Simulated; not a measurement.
All-electron atom: Ni in [Ar] 3d8 4s2 (the NIST ground configuration). All-electron calculation, scalar-relativistic Kohn-Sham, Wu-Cohen GGA, spin-unpolarised, spherical densities, finite nucleus; Fermi nuclear charge, rms radius 3.7757 fm. Program: a radial shooting solver on a logarithmic mesh with Libxc functionals.

Normalised radial functions P(r) = r R(r), r in bohr:

r,2s,3d,4s
0.006105,0.4798,0.0001,0.0452
0.008013,0.5917,0.0001,0.0557
0.01052,0.7159,0.0002,0.0674
0.01381,0.8439,0.0005,0.0793
0.01812,0.9594,0.0011,0.0899
0.02379,1.0352,0.0024,0.0966
0.03122,1.0313,0.0051,0.0954
0.04098,0.8980,0.0106,0.0813
0.05379,0.5857,0.0215,0.0496
0.0706,0.0689,0.0421,-0.0018
0.09267,-0.6194,0.0794,-0.0681
0.1216,-1.3559,0.1433,-0.1330
0.1597,-1.9311,0.2442,-0.1678
0.2096,-2.1257,0.3888,-0.1396
0.2751,-1.8514,0.5711,-0.0327
0.3611,-1.2509,0.7634,0.1246
0.4739,-0.6282,0.9179,0.2538
0.6221,-0.2199,0.9810,0.2617
0.8165,-0.0492,0.9273,0.1073
1.072,-0.0063,0.7800,-0.1600
1.407,-0.0004,0.5878,-0.4334
1.847,0.0000,0.3975,-0.6112
2.424,0.0000,0.2393,-0.6419
3.181,0.0000,0.1247,-0.5326
4.176,0.0000,0.0530,-0.3447
5.481,0.0000,0.0175,-0.1732
7.195,0.0000,0.0042,-0.0644
9.443,0.0000,0.0006,-0.0160

2s: eigenvalue -981.39 eV, 1 radial node at r = 0.0728 bohr, <r> = 0.245 bohr, 90 % of the charge inside 0.380 bohr. 3d: eigenvalue -8.908 eV, 0 radial nodes, <r> = 1.01 bohr, 90 % of the charge inside 1.79 bohr. 4s: eigenvalue -5.680 eV, 3 radial nodes at r = 0.0700, 0.292, 0.918 bohr, <r> = 2.78 bohr, 90 % of the charge inside 4.28 bohr.

Timing: the run behind this took 0.13 s of wall time on one thread of Arm Neoverse N1. The host was shared with other jobs.
